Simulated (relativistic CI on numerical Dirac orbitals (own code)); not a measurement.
## Inner-shell lines of Zn¹⁶⁺

Calculated at this level of theory: Dirac-Coulomb-Breit CI, orbitals from a KLI potential per configuration, QED by a radiative potential, unscaled Slater integrals (own radial code, finite nucleus).

Configuration list (outside the closed core 2s2 2p6): 1s2 3s2 3p2, 1s 3s2 3p3, 1s 3s2 3p2 4p, 1s 3s 3p4, 1s2 3s 3p3, 1s 3s 3p3 4p. Levels of other configurations are missing.

The table holds the strongest lines. The upper levels have an inner-shell vacancy. Auger decay, open to those above the ionisation limit, is not computed, and radiative decays to configurations outside the model are missing too. Absolute energies can be off by a few tenths of a per cent, so close lines can change order. LS names give the leading component, which can be well under half, for lower levels too. Brackets number the levels in order of energy.

```csv
λ (Å),Upper,Lower,A (s⁻¹),gA (s⁻¹)
1.28021,1s 3s2 3p3 3D°_3 [20],1s2 3s2 3p2 1D_2 [4],1.46e+13,1.02e+14
1.27992,1s 3s2 3p3 3S°_1 [17],1s2 3s2 3p2 3P_2 [3],1.09e+14,3.27e+14
1.27977,1s 3s2 3p3 1D°_2 [21],1s2 3s2 3p2 1D_2 [4],1.02e+14,5.12e+14
1.27974,1s 3s2 3p3 1P°_1 [25],1s2 3s2 3p2 1S_0 [5],8.71e+13,2.61e+14
1.27965,1s 3s2 3p3 3S°_1 [17],1s2 3s2 3p2 3P_1 [2],5.86e+13,1.76e+14
1.27951,1s 3s2 3p3 3D°_1 [19],1s2 3s2 3p2 3P_2 [3],2.21e+13,6.62e+13
1.27944,1s 3s2 3p3 3D°_3 [20],1s2 3s2 3p2 3P_2 [3],6.24e+13,4.37e+14
1.2793,1s 3s2 3p3 3D°_2 [18],1s2 3s2 3p2 3P_1 [2],6.98e+13,3.49e+14
1.27928,1s 3s2 3p3 3S°_1 [17],1s2 3s2 3p2 3P_0 [1],8.51e+13,2.55e+14
1.27924,1s 3s2 3p3 3D°_1 [19],1s2 3s2 3p2 3P_1 [2],8.13e+13,2.44e+14
1.27905,1s 3s2 3p3 3P°_2 [24],1s2 3s2 3p2 1D_2 [4],8.87e+13,4.43e+14
1.279,1s 3s2 3p3 1D°_2 [21],1s2 3s2 3p2 3P_2 [3],8.75e+13,4.37e+14
1.27888,1s 3s 3p4 5P_3 [26],1s2 3s 3p3 5S°_2 [6],7.55e+13,5.28e+14
1.27869,1s 3s2 3p3 1P°_1 [25],1s2 3s2 3p2 1D_2 [4],1.27e+14,3.80e+14
1.27861,1s 3s2 3p3 3P°_1 [23],1s2 3s2 3p2 3P_2 [3],6.27e+13,1.88e+14
1.27849,1s 3s 3p4 5P_2 [27],1s2 3s 3p3 5S°_2 [6],7.69e+13,3.84e+14
1.27838,1s 3s2 3p3 3P°_0 [22],1s2 3s2 3p2 3P_1 [2],7.71e+13,7.71e+13
1.27831,1s 3s 3p4 5P_1 [28],1s2 3s 3p3 5S°_2 [6],7.67e+13,2.30e+14
1.27829,1s 3s2 3p3 3P°_2 [24],1s2 3s2 3p2 3P_2 [3],1.54e+13,7.69e+13
1.2428,1s 3s 3p3 4p 5P_3 [87],1s2 3s 3p3 5S°_2 [6],2.76e+13,1.93e+14
1.24276,1s 3s 3p3 4p 5P_2 [88],1s2 3s 3p3 5S°_2 [6],2.75e+13,1.38e+14
1.24271,1s 3s 3p3 4p 5P_1 [89],1s2 3s 3p3 5S°_2 [6],2.83e+13,8.50e+13
1.24226,1s 3s2 3p2 4p 3D°_3 [68],1s2 3s2 3p2 1D_2 [4],1.10e+13,7.69e+13
1.24222,1s 3s2 3p2 4p 3D°_2 [53],1s2 3s2 3p2 3P_1 [2],1.64e+13,8.19e+13
1.24219,1s 3s2 3p2 4p 3D°_1 [48],1s2 3s2 3p2 3P_0 [1],2.48e+13,7.43e+13
1.24216,1s 3s2 3p2 4p 3D°_3 [58],1s2 3s2 3p2 3P_2 [3],2.40e+13,1.68e+14
1.24215,1s 3s2 3p2 4p 1D°_2 [59],1s2 3s2 3p2 3P_2 [3],2.15e+13,1.07e+14
1.24206,1s 3s2 3p2 4p 3P°_2 [72],1s2 3s2 3p2 1D_2 [4],1.42e+13,7.12e+13
1.24202,1s 3s 3p3 4p 5P_2 [91],1s2 3s 3p3 5S°_2 [6],1.68e+13,8.42e+13
1.24195,1s 3s2 3p2 4p 3D°_2 [56],1s2 3s2 3p2 3P_1 [2],1.83e+13,9.14e+13
1.24193,1s 3s2 3p2 4p 1F°_3 [74],1s2 3s2 3p2 1D_2 [4],2.99e+13,2.09e+14
1.24187,1s 3s2 3p2 4p 3D°_3 [63],1s2 3s2 3p2 3P_2 [3],1.39e+13,9.71e+13
1.24185,1s 3s 3p3 4p 5P_3 [92],1s2 3s 3p3 5S°_2 [6],1.76e+13,1.24e+14
1.24184,1s 3s2 3p2 4p 1P°_1 [83],1s2 3s2 3p2 1S_0 [5],4.14e+13,1.24e+14
1.24178,1s 3s2 3p2 4p 1D°_2 [77],1s2 3s2 3p2 1D_2 [4],1.55e+13,7.74e+13
```

Run time: the run behind this took 0.43 s (wall time) on one thread (processor not recorded).
